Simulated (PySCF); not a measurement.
A side-by-side comparison of computed properties.

First species: C8H11N3.
InChI=1S/C8H11N3/c1-4-7(3)11-9-6-8(5-2)10-11/h2,6-7H,4H2,1,3H3/t7-/m1/s1

Second species: C₄H₉F₃N₂Si.
Z-matrix (Å and degrees, GFN2-xTB geometry), rows numbered from 1:
```
C 
C   1  1.4937
C   2  1.3285  1  119.24
C   3  1.4878  2  124.24  1   179.24
F   4  1.3440  3  111.79  2  -178.75
F   4  1.3503  3  113.68  2    61.66
F   4  1.3510  3  113.56  2   -59.23
Si  2  1.9146  1  115.70  3   177.49
N   8  1.7279  2  102.26  1    43.67
N   8  1.7225  2  113.43  1   -68.04
H   1  1.0882  2  112.04  3     5.17
H   1  1.0888  2  109.27  3  -115.73
H   1  1.0873  2  109.66  3   127.12
H   3  1.0828  2  122.79  1    -0.87
H   8  1.4578  2  113.20  1   171.77
H   9  1.0073  8  116.17  2  -167.06
H   9  1.0077  8  117.61  2    60.88
H  10  1.0058  8  118.57  2   -69.34
H  10  1.0067  8  119.07  2    69.89
```

Levels: PBE0/pcSseg-1 for dipole moment, HOMO energy, LUMO energy and HOMO–LUMO gap; GFN2-xTB for rotational constant A and rotational constant C. Geometries: GFN2-xTB. Each species is one conformer at its optimised geometry, gas phase, non-relativistic unless stated; the electronic structure was computed with PySCF and density fitting.

Dipoles, sizes and rotational constants follow the conformer. The torsions of the flexible species, by atom-mapped SMILES:
- `[CH:1]#[C:2][c:3]1[cH:4][n:5][n:6]([C@H:7]([CH3:8])[CH2:9][CH3:10])[n:11]1`: N5–N6–C7–C8 -116°, N6–C7–C9–C10 -64°
- `[CH3:1]/[C:2](=[CH:3]/[C:4]([F:5])([F:6])[F:7])[SiH:8]([NH2:9])[NH2:10]`: C2–C3–C4–F5 -179°, C1–C2–Si8–N9 44°, H–N9–Si8–C2 -167°, H–N9–Si8–C2 61°, H–N10–Si8–C2 -69°, H–N10–Si8–C2 70°

Values for the first species:

* Dipole moment: 1.04 D
* HOMO energy: -7.10 eV
* LUMO energy: -0.59 eV
* HOMO–LUMO gap: 6.51 eV
* Rotational constant A: 2.060 GHz
* Rotational constant C: 0.653 GHz

**Question.** Estimate the same properties for the second species, and the change in each.

**Answer.** 
```json
{"property": "dipole moment", "first": "1.04 D", "second": "3.26 D", "second less first": "+2.22 D"}
{"property": "HOMO energy", "first": "-7.10 eV", "second": "-7.39 eV", "second less first": "-0.29 eV"}
{"property": "LUMO energy", "first": "-0.59 eV", "second": "-0.85 eV", "second less first": "-0.26 eV"}
{"property": "HOMO–LUMO gap", "first": "6.51 eV", "second": "6.54 eV", "second less first": "+0.03 eV"}
{"property": "rotational constant A", "first": "2.060 GHz", "second": "1.796 GHz", "second less first": "-0.264 GHz"}
{"property": "rotational constant C", "first": "0.653 GHz", "second": "0.630 GHz", "second less first": "-0.023 GHz"}
```

On the first: A dipole of 1.04 D is allowed in C1, and pure rotational transitions are dipole-allowed. In atomic units the dipole is 0.41 e·bohr (1 au = 2.5417 D).

On the second: The dipole matches unit charges of opposite sign 0.68 Å apart (1 e·Å = 4.8032 D). GFN2-xTB frequencies show an imaginary mode (29i cm⁻¹), so this geometry is no minimum at that level.

Time and hardware: of two timed runs behind this (PBE0/pcSseg-1 NMR shielding; inputs of 19 to 22 atoms), the shorter took 59 s of wall time and the longer 1.7 min, on one thread of Arm Neoverse N1 or Arm Neoverse V1. The hosts were shared with other jobs.
